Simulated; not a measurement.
`C[CH2][GeH]([OH])[OH]` + `[OH][GeH]([F])[F]` → `CC[O][GeH]([F])[F]` + `[OH][GeH2][OH]`  (substitution at a C–Ge bond)

Program: an electronic-structure code. Geometries: PBE0-D4/def2-TZVP. ΔE: electronic, gas phase. CBS: MP2 limit from def2 TZ/QZ plus the TZ coupled-cluster correction, frozen cores. DFT in def2-TZVPP. B3LYP here is the variant with VWN-RPA as its local correlation; programs differ in this. For Ge outer-core shells are correlated without core-valence functions, which leaves a few kJ/mol of doubt a bond. Scalar relativity is left out up to krypton. Each species was taken in one conformer, which may not be the lowest.

```
        level  ΔE (kJ/mol)
     B3LYP-D4         77.8
      ωB97X-V         78.5
      ωB97M-V         82.9
HF/def2-QZVPP         66.4
```

Problem. What does CCSD(T)/CBS give? (Best estimate.)

Solution. The calculation gave: +87.6 kJ/mol. The listed levels differ from it by -9.8, -9.1, -4.7, -21.2 kJ/mol.

Largest T1 diagnostic among the species: 0.012.

In def2-TZVPP, CCSD(T) changes the Hartree–Fock value by +16.5 kJ/mol (the triples alone add +0.8 kJ/mol) and MP2 changes it by +24.1 kJ/mol.

CCSD(T)/CBS has its own doubt, a few kJ/mol and more with outer-core shells, so smaller differences from it don't rank the levels.

Wall times of runs on species here: PBE0-D4/def2-TZVP vibrational analysis (3 runs), 27 s to 2.6 min each. They ran on 2 threads of AMD EPYC 7R13 (where recorded), plus one NVIDIA H100 GPU for one of the runs. Some shared hosts and GPUs; development build.
